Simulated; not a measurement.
`C#C[SiH](F)F` + H₂S → `F[SiH](F)S` + `C#C` at 700 K and 1 bar (ligand exchange at the Si–C bond).

Calculated with an electronic-structure code (gas phase, PBE0-D4/def2-TZVP geometries, no zero-point term in ΔE). CCSD(T)/CBS adds triple-zeta CCSD(T) − MP2 to the extrapolated MP2 energy (def2 sets, frozen cores). This one scheme is used for every species. Each species was taken in one conformer, which may not be the lowest.

| species | CCSD(T)/CBS energy (Eh) | H − E (kJ/mol) | S (J/(mol·K)) |
| --- | --- | --- | --- |
| `C#C[SiH](F)F` | -566.05448 | 151.4 | 409.5 |
| H₂S | -398.97279 | 64.8 | 236.9 |
| `F[SiH](F)S` | -887.80771 | 120.0 | 395.4 |
| `C#C` | -77.22717 | 102.1 | 244.4 |

H − E and S are ideal-gas, rigid-rotor, harmonic terms from PBE0-D4/def2-TZVP, for one conformer and one mirror image of each species. 1 Eh = 2625.50 kJ/mol, R = 8.31446 J/(mol·K).

Q: By hand: ΔE, ΔH, ΔS and ΔG.

A: ΔE = (-887.80771) + (-77.22717) − (-566.05448) − (-398.97279) = -0.00761 Eh = -20.0 kJ/mol. Δ(H − E) = 120.0 + 102.1 − 151.4 − 64.8 = 5.9, so ΔH = -14.1 kJ/mol. ΔS = 395.4 + 244.4 − 409.5 − 236.9 = -6.6 J/(mol·K). ΔG = -14.1 − 700 × (-6.6)/1000 = -9.5 kJ/mol.

Q: By hand: the equilibrium constant, and the temperature at which ΔG would vanish if ΔH and ΔS stayed fixed.

A: log₁₀ K = −ΔG/(RT ln 10) = 0.7. ΔG = 0 at ΔH/ΔS = 2136 K, though so small a ΔS makes that figure unsure.

The number of gas molecules stays the same, so ΔS is small and ΔH decides. A doubt of 5 kJ/mol in ΔE shifts log₁₀ K by 0.4 here. Other conformers and mirror images would add mixing entropy, several J/(mol·K) or more a flexible species. These are equilibria of isolated gas molecules and say nothing of rates. Largest T1 diagnostic: 0.013 (customary marks: 0.02 for closed shells, 0.045 for open ones).

Wall-clock times of runs on species here (3 to 7 atoms): PBE0-D4/def2-TZVP relaxation (4 runs), 0.6 to 23 s each; PBE0-D4/def2-TZVP vibrational analysis (4 runs), 2.9 to 78 s each. They ran on 2 threads (processor not recorded). The program was a development build.
